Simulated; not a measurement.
Species: Co III. Configuration: [Ne] 3s2 3p4 3d9 (not the ground configuration). Calculated with a radial shooting solver on a logarithmic mesh with Libxc functionals: scalar-relativistic Kohn-Sham, r2SCAN, spin-polarised, spherical densities, finite nucleus; open shells are filled with parallel spins first; meta-GGA in the generalised Kohn-Sham scheme; Fermi nuclear charge, rms radius 3.7875 fm.

Normalised radial functions P(r) = r R(r), r in bohr:

r	2p down
0.007034	0.0286
0.009159	0.0466
0.01193	0.0753
0.01553	0.1205
0.02022	0.1904
0.02633	0.2958
0.03456	0.4548
0.045	0.6699
0.0586	0.9499
0.07631	1.2838
0.09936	1.6329
0.1294	1.9226
0.1685	2.0541
0.2211	1.9335
0.2879	1.5588
0.3749	1.0347
0.4882	0.5391
0.6357	0.2090
0.8278	0.0561
1.078	0.0095
1.415	0.0008
1.842	0.0000
2.399	0.0000
3.124	0.0000
4.067	0.0000
5.296	0.0000
6.896	0.0000

2p down: eigenvalue -799.12 eV, 0 radial nodes, <r> = 0.225 bohr, 90 % of the charge inside 0.367 bohr.

The run behind this took 0.15 s (wall time) on one thread (processor not recorded).
